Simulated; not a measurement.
Molecular dynamics of Cl2GaH3

input.yaml

```yaml
crystal:
  periodic: [false, false, false]
  atoms:
    - { symbol: Ga, position_ang: [-0.023978, -0.375246, -0.114604] }
    - { symbol: Cl, position_ang: [-0.1132, 0.038298, 2.357621] }
    - { symbol: H, position_ang: [1.374766, 0.053134, -0.648359] }
    - { symbol: Cl, position_ang: [-1.917661, 0.206555, -0.974389] }
    - { symbol: H, position_ang: [-0.167725, -1.900727, 0.62499] }
    - { symbol: H, position_ang: [-0.175703, -1.276816, 1.593141] }
basis:
  gaussian: { orbitals: def2-SVP }
hamiltonian:
  xc: pbe
md:
  timestep: 0.5
  n_steps: 200
  ensemble: nve
  temperature: 100.0
  initial_velocities: maxwell_boltzmann
  seed: 7426
```

Run as:

```bash
$ dft run input.yaml --threads 1 --pin off --max-ram 2048MiB --backend cpu --events-out ev --progress --plain --runs-dir out
```

It starts at the highest image of a converged band, a first-order saddle point between two minima.

Output, in part (one step line in 4, the closing report, with atoms numbered from 0):

```
md step     0: t =     0.00 fs  T =   100.0 K  F+E_penalty+E_count = -77440.16157691 eV  E_kin = 0.051704 eV  conserved = -77440.10987291 eV  (24 SCF iters)
md step     4: t =     2.00 fs  T =    88.1 K  F+E_penalty+E_count = -77440.15541300 eV  E_kin = 0.045574 eV  conserved = -77440.10983858 eV  (28 SCF iters)
md step     8: t =     4.00 fs  T =    67.2 K  F+E_penalty+E_count = -77440.14454535 eV  E_kin = 0.034763 eV  conserved = -77440.10978199 eV  (28 SCF iters)
md step    12: t =     6.00 fs  T =    62.0 K  F+E_penalty+E_count = -77440.14183722 eV  E_kin = 0.032063 eV  conserved = -77440.10977375 eV  (29 SCF iters)
md step    16: t =     8.00 fs  T =    76.9 K  F+E_penalty+E_count = -77440.14954879 eV  E_kin = 0.039741 eV  conserved = -77440.10980821 eV  (28 SCF iters)
md step    20: t =    10.00 fs  T =    97.4 K  F+E_penalty+E_count = -77440.16019796 eV  E_kin = 0.050374 eV  conserved = -77440.10982392 eV  (28 SCF iters)
md step    24: t =    12.00 fs  T =   117.2 K  F+E_penalty+E_count = -77440.17037797 eV  E_kin = 0.060586 eV  conserved = -77440.10979230 eV  (27 SCF iters)
md step    28: t =    14.00 fs  T =   150.2 K  F+E_penalty+E_count = -77440.18739965 eV  E_kin = 0.077649 eV  conserved = -77440.10975115 eV  (27 SCF iters)
md step    32: t =    16.00 fs  T =   215.3 K  F+E_penalty+E_count = -77440.22109047 eV  E_kin = 0.111335 eV  conserved = -77440.10975564 eV  (26 SCF iters)
md step    36: t =    18.00 fs  T =   315.3 K  F+E_penalty+E_count = -77440.27280187 eV  E_kin = 0.163028 eV  conserved = -77440.10977435 eV  (25 SCF iters)
md step    40: t =    20.00 fs  T =   455.1 K  F+E_penalty+E_count = -77440.34502809 eV  E_kin = 0.235324 eV  conserved = -77440.10970445 eV  (26 SCF iters)
md step    44: t =    22.00 fs  T =   659.0 K  F+E_penalty+E_count = -77440.45058109 eV  E_kin = 0.340754 eV  conserved = -77440.10982757 eV  (26 SCF iters)
md step    48: t =    24.00 fs  T =   884.7 K  F+E_penalty+E_count = -77440.56723637 eV  E_kin = 0.457401 eV  conserved = -77440.10983522 eV  (26 SCF iters)
md step    52: t =    26.00 fs  T =  1124.1 K  F+E_penalty+E_count = -77440.69103729 eV  E_kin = 0.581213 eV  conserved = -77440.10982471 eV  (25 SCF iters)
md step    56: t =    28.00 fs  T =  1367.4 K  F+E_penalty+E_count = -77440.81704383 eV  E_kin = 0.706996 eV  conserved = -77440.11004831 eV  (24 SCF iters)
md step    60: t =    30.00 fs  T =  1566.5 K  F+E_penalty+E_count = -77440.91981613 eV  E_kin = 0.809959 eV  conserved = -77440.10985732 eV  (26 SCF iters)
md step    64: t =    32.00 fs  T =  1750.5 K  F+E_penalty+E_count = -77441.01518576 eV  E_kin = 0.905067 eV  conserved = -77440.11011920 eV  (26 SCF iters)
md step    68: t =    34.00 fs  T =  1859.7 K  F+E_penalty+E_count = -77441.07140184 eV  E_kin = 0.961547 eV  conserved = -77440.10985495 eV  (27 SCF iters)
md step    72: t =    36.00 fs  T =  1951.8 K  F+E_penalty+E_count = -77441.11926047 eV  E_kin = 1.009138 eV  conserved = -77440.11012213 eV  (26 SCF iters)
md step    76: t =    38.00 fs  T =  1983.2 K  F+E_penalty+E_count = -77441.13521679 eV  E_kin = 1.025413 eV  conserved = -77440.10980398 eV  (26 SCF iters)
md step    80: t =    40.00 fs  T =  2013.9 K  F+E_penalty+E_count = -77441.15136010 eV  E_kin = 1.041282 eV  conserved = -77440.11007795 eV  (26 SCF iters)
md step    84: t =    42.00 fs  T =  1989.9 K  F+E_penalty+E_count = -77441.13869529 eV  E_kin = 1.028863 eV  conserved = -77440.10983269 eV  (26 SCF iters)
md step    88: t =    44.00 fs  T =  1957.8 K  F+E_penalty+E_count = -77441.12234455 eV  E_kin = 1.012248 eV  conserved = -77440.11009607 eV  (26 SCF iters)
md step    92: t =    46.00 fs  T =  1872.4 K  F+E_penalty+E_count = -77441.07792132 eV  E_kin = 0.968094 eV  conserved = -77440.10982713 eV  (26 SCF iters)
md step    96: t =    48.00 fs  T =  1784.7 K  F+E_penalty+E_count = -77441.03275339 eV  E_kin = 0.922746 eV  conserved = -77440.11000760 eV  (26 SCF iters)
md step   100: t =    50.00 fs  T =  1664.1 K  F+E_penalty+E_count = -77440.97025715 eV  E_kin = 0.860425 eV  conserved = -77440.10983249 eV  (26 SCF iters)
md step   104: t =    52.00 fs  T =  1550.3 K  F+E_penalty+E_count = -77440.91155339 eV  E_kin = 0.801556 eV  conserved = -77440.10999698 eV  (24 SCF iters)
md step   108: t =    54.00 fs  T =  1423.2 K  F+E_penalty+E_count = -77440.84569476 eV  E_kin = 0.735872 eV  conserved = -77440.10982321 eV  (24 SCF iters)
md step   112: t =    56.00 fs  T =  1324.0 K  F+E_penalty+E_count = -77440.79443506 eV  E_kin = 0.684584 eV  conserved = -77440.10985135 eV  (24 SCF iters)
md step   116: t =    58.00 fs  T =  1255.4 K  F+E_penalty+E_count = -77440.75888745 eV  E_kin = 0.649115 eV  conserved = -77440.10977222 eV  (25 SCF iters)
md step   120: t =    60.00 fs  T =  1239.7 K  F+E_penalty+E_count = -77440.75079987 eV  E_kin = 0.640972 eV  conserved = -77440.10982790 eV  (24 SCF iters)
md step   124: t =    62.00 fs  T =  1271.6 K  F+E_penalty+E_count = -77440.76728727 eV  E_kin = 0.657453 eV  conserved = -77440.10983392 eV  (25 SCF iters)
md step   128: t =    64.00 fs  T =  1347.8 K  F+E_penalty+E_count = -77440.80664036 eV  E_kin = 0.696849 eV  conserved = -77440.10979142 eV  (24 SCF iters)
md step   132: t =    66.00 fs  T =  1465.0 K  F+E_penalty+E_count = -77440.86737827 eV  E_kin = 0.757480 eV  conserved = -77440.10989815 eV  (25 SCF iters)
md step   136: t =    68.00 fs  T =  1589.8 K  F+E_penalty+E_count = -77440.93184562 eV  E_kin = 0.821973 eV  conserved = -77440.10987285 eV  (26 SCF iters)
md step   140: t =    70.00 fs  T =  1717.2 K  F+E_penalty+E_count = -77440.99787445 eV  E_kin = 0.887837 eV  conserved = -77440.11003721 eV  (25 SCF iters)
md step   144: t =    72.00 fs  T =  1811.4 K  F+E_penalty+E_count = -77441.04644601 eV  E_kin = 0.936581 eV  conserved = -77440.10986466 eV  (25 SCF iters)
md step   148: t =    74.00 fs  T =  1896.3 K  F+E_penalty+E_count = -77441.09053503 eV  E_kin = 0.980485 eV  conserved = -77440.11004975 eV  (24 SCF iters)
md step   152: t =    76.00 fs  T =  1928.7 K  F+E_penalty+E_count = -77441.10709256 eV  E_kin = 0.997231 eV  conserved = -77440.10986141 eV  (25 SCF iters)
md step   156: t =    78.00 fs  T =  1940.6 K  F+E_penalty+E_count = -77441.11349568 eV  E_kin = 1.003392 eV  conserved = -77440.11010351 eV  (24 SCF iters)
md step   160: t =    80.00 fs  T =  1893.4 K  F+E_penalty+E_count = -77441.08874455 eV  E_kin = 0.978942 eV  conserved = -77440.10980303 eV  (25 SCF iters)
md step   164: t =    82.00 fs  T =  1846.2 K  F+E_penalty+E_count = -77441.06460710 eV  E_kin = 0.954555 eV  conserved = -77440.11005213 eV  (24 SCF iters)
md step   168: t =    84.00 fs  T =  1752.5 K  F+E_penalty+E_count = -77441.01586685 eV  E_kin = 0.906117 eV  conserved = -77440.10974973 eV  (25 SCF iters)
md step   172: t =    86.00 fs  T =  1670.3 K  F+E_penalty+E_count = -77440.97365015 eV  E_kin = 0.863588 eV  conserved = -77440.11006216 eV  (25 SCF iters)
md step   176: t =    88.00 fs  T =  1552.4 K  F+E_penalty+E_count = -77440.91236815 eV  E_kin = 0.802655 eV  conserved = -77440.10971337 eV  (24 SCF iters)
md step   180: t =    90.00 fs  T =  1470.7 K  F+E_penalty+E_count = -77440.87040969 eV  E_kin = 0.760386 eV  conserved = -77440.11002411 eV  (25 SCF iters)
md step   184: t =    92.00 fs  T =  1366.8 K  F+E_penalty+E_count = -77440.81638521 eV  E_kin = 0.706711 eV  conserved = -77440.10967435 eV  (25 SCF iters)
md step   188: t =    94.00 fs  T =  1303.1 K  F+E_penalty+E_count = -77440.78375012 eV  E_kin = 0.673733 eV  conserved = -77440.11001753 eV  (25 SCF iters)
md step   192: t =    96.00 fs  T =  1222.8 K  F+E_penalty+E_count = -77440.74191151 eV  E_kin = 0.632241 eV  conserved = -77440.10967072 eV  (21 SCF iters)
md step   196: t =    98.00 fs  T =  1197.6 K  F+E_penalty+E_count = -77440.72921193 eV  E_kin = 0.619213 eV  conserved = -77440.10999896 eV  (24 SCF iters)
md step   200: t =   100.00 fs  T =  1166.4 K  F+E_penalty+E_count = -77440.71274923 eV  E_kin = 0.603089 eV  conserved = -77440.10966042 eV  (24 SCF iters)
Total energy: -77440.71279515 eV, -2845.8937040215 hartree
Atom 0 at    -0.053491    -0.289542    -0.007963 Å, force    -0.054520     1.135518     1.874726 eV/Å
Atom 1 at    -0.026720     0.226787     2.334908 Å, force    -0.016168    -0.657630    -2.199193 eV/Å
Atom 2 at     1.209287    -0.379361    -0.915972 Å, force     0.192659    -0.303994     0.183152 eV/Å
Atom 3 at    -1.895115     0.163108    -1.027159 Å, force    -0.121888    -0.174244     0.141601 eV/Å
Atom 4 at    -1.020997    -6.615630    -1.372176 Å, force    -0.074164     0.556847    -0.524360 eV/Å
Atom 5 at    -0.949855    -7.158460    -0.863750 Å, force     0.074082    -0.556497     0.524074 eV/Å
Dipole moment:     0.240321    -0.245638    -0.322827 e Å
```

The run went to its last step. The conserved energy stayed within 0.046 meV per atom of its start (net change 0.035 meV per atom), so the integration is sound. The kinetic energy rose, since the run started high on the potential surface and went downhill. It ends in pieces (Cl2GaH + H2), so much of that is their flight and rotation, not heat. A run of 0.1 ps of so small a system gives no equilibrium averages. The orbitals stay closed-shell, which can raise the energy where a bond breaks towards radicals; this wasn't checked here.

Between its relaxed ends the band would form Ga1–H5, Cl2–H6 and break H5–H6. These pairs go: Ga1–H5 1.70 → 6.54 Å, Cl2–H6 1.52 → 8.10 Å, H5–H6 1.15 → 0.75 Å. In the last frame they stand as before the step (other bonds may differ from the relaxed reactants and products). It ends as Cl2GaH + H2. Pairs count as bonded within 1.25 times the sum of covalent radii (0.12 Å more for H–H).

Last frame:

```xyz
6
Properties=species:S:1:pos:R:3
Ga -0.053 -0.289 -0.008
Cl -0.027 0.227 2.335
H 1.209 -0.379 -0.916
Cl -1.895 0.163 -1.027
H -1.021 -6.616 -1.372
H -0.950 -7.159 -0.864
```

The run took 7 min on 1 thread of Arm Neoverse V1, with other jobs on the host, peak memory 0.12 GiB.
